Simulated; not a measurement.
Molecular dynamics of ClH$_{3}$Sn

Input file:

```yaml
crystal:
  periodic: [false, false, false]
  atoms:
    - { symbol: Sn, position_ang: [-0.057467, -0.002572, 0.019445] }
    - { symbol: H, position_ang: [0.082871, 0.024364, 1.806578] }
    - { symbol: Cl, position_ang: [2.200668, 0.002942, -0.775037] }
    - { symbol: H, position_ang: [-0.70509, 1.497511, -0.658245] }
    - { symbol: H, position_ang: [-0.813115, -1.322466, -0.551492] }
basis:
  gaussian: { orbitals: def2-TZVP }
hamiltonian:
  xc: blyp
  dispersion: d4
md:
  timestep: 0.5
  n_steps: 150
  ensemble: nvt_nose_hoover
  temperature: 700.0
  initial_velocities: maxwell_boltzmann
  seed: 760464
  nose_hoover: { tau: 100.0, chain_length: 3 }
```

Command:

```bash
$ dft run input.yaml --threads 2 --pin off --max-ram 3072MiB --backend cpu --events-out ev --progress --plain --runs-dir out
```

It goes on from the last frame of an earlier run, with new velocities.

Output, in part (step lines, the closing report, with atoms numbered from 0):

```
md step     0: t =     0.00 fs  T =   700.0 K  F+E_penalty+E_count = -18402.31682548 eV  E_kin = 0.271446 eV  conserved = -18402.04537948 eV  (26 SCF iters)
[... lines left out ...]
Total energy: -18402.41586588 eV, -676.2763094657 hartree
Atom 0 at    -0.050620    -0.000159     0.017574 Å, force    -0.004257    -0.537904     0.236645 eV/Å
Atom 1 at     0.022409     0.027565     1.727126 Å, force     0.051997    -0.039605     0.104904 eV/Å
Atom 2 at     2.181127     0.000095    -0.767974 Å, force     0.141086    -0.054297    -0.050885 eV/Å
Atom 3 at    -0.732899     1.398906    -0.583284 Å, force    -0.293732     0.610580    -0.290928 eV/Å
Atom 4 at    -0.843982    -1.411179    -0.575040 Å, force     0.104905     0.021226     0.000264 eV/Å
Dipole moment:    -0.467168     0.003464     0.157688 e Å
```

The steps, from the saved trajectory:

```csv
time (fs),T (K),potential energy less start (eV),conserved less start (meV/atom)
0.0,700,0.000,0.00
2.5,895,-0.077,-0.21
5.0,382,0.124,0.20
7.5,503,0.076,-0.02
10.0,663,0.014,-0.08
12.5,373,0.127,0.06
15.0,167,0.208,0.12
17.5,412,0.113,0.08
20.0,806,-0.041,-0.20
22.5,434,0.105,0.09
25.0,388,0.124,0.11
27.5,781,-0.029,-0.14
30.0,573,0.053,0.01
32.5,229,0.188,0.12
35.0,315,0.155,0.14
37.5,786,-0.028,-0.17
40.0,534,0.072,-0.04
42.5,239,0.188,0.23
45.0,778,-0.022,-0.16
47.5,752,-0.009,-0.03
50.0,371,0.141,0.11
52.5,338,0.155,0.16
55.0,786,-0.019,-0.09
57.5,694,0.019,-0.15
60.0,86,0.258,0.29
62.5,477,0.106,-0.07
65.0,692,0.025,-0.08
67.5,339,0.165,0.10
70.0,205,0.218,0.20
72.5,703,0.026,0.02
75.0,1032,-0.099,-0.21
```

All steps were run. The conserved energy stayed within 0.3 meV per atom of its start (net change -0.21 meV per atom), so the integration is sound. The mean temperature of the second half is 24 % below the set value. A run of 0.075 ps of so small a system gives no equilibrium averages.

The same pairs are bonded in the first frame and the last. Pairs count as bonded within 1.25 times the sum of covalent radii (0.12 Å more for H–H).

Last frame:

```xyz
5
Properties=species:S:1:pos:R:3
Sn -0.051 0.000 0.018
H 0.022 0.028 1.727
Cl 2.181 0.000 -0.768
H -0.733 1.399 -0.583
H -0.844 -1.411 -0.575
```

Time of the run: 2.9 min on 2 threads of Arm Neoverse V2, with other jobs on the host, peak memory 0.16 GiB.
